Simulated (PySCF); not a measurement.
C4H10Si.
Geometry (PBE0-D3(BJ)/def2-SVP, Å), atoms numbered from 1 in this order:
```xyz
15
C4H10Si angstrom
C     -1.4837    1.4645    0.6334
C     -0.9089    0.3619    0.1321
C     -1.5825   -0.4816   -0.9138
Si     0.7923   -0.1655    0.7417
C      2.0158   -0.2964   -0.6817
H     -0.9934    2.0798    1.3945
H     -2.4752    1.7979    0.3006
H     -1.6939   -1.5252   -0.5741
H     -0.9863   -0.5189   -1.8412
H     -2.5822   -0.0975   -1.1699
H      0.6860   -1.5047    1.4090
H      1.2670    0.8304    1.7525
H      2.1018    0.6644   -1.2120
H      3.0148   -0.5780   -0.3147
H      1.6952   -1.0611   -1.4061
```

Method used: core-valence-separated Tamm–Dancoff BHandHLYP/aug-pcX-1 (pcseg-1 on H, def2-SVPD on Si) in PySCF, non-relativistic, gas phase, PBE0-D3(BJ)/def2-SVP geometry. The energies are unshifted.

The lowest roots of each edge with f over 0.003 (five at most, numbered afresh; weaker and dark ones are left out), with transition dipoles (au) in the frame of the coordinates:

```
root  edge  E (eV)       f       μx       μy       μz
   1     C  282.38  0.0542   0.0381   0.0485  -0.0635
   2     C  282.44  0.0649   0.0412   0.0531  -0.0697
   3     C  285.53  0.0076  -0.0093  -0.0193  -0.0249
   4     C  285.69  0.0229  -0.0175  -0.0033  -0.0544
   5     C  285.80  0.0095   0.0188  -0.0297  -0.0110
```

Question: Molecules are fixed in this frame and the field points along (0, 1, 1)/√2. What effective strengths 3 f cos²θ do the roots have (θ between field and μ)?

Answer: root 1 (C2): 0.002, root 2 (C1): 0.003, root 3 (C3): 0.021, root 4 (C5): 0.035, root 5 (C1): 0.017. Root 4 is the strongest. Averaged over all orientations cos²θ is 1/3, which gives f back.

One conformer stands for the species.

The PySCF run behind this (15 atoms in its input) took 39 s (wall time) on one thread (processor not recorded).
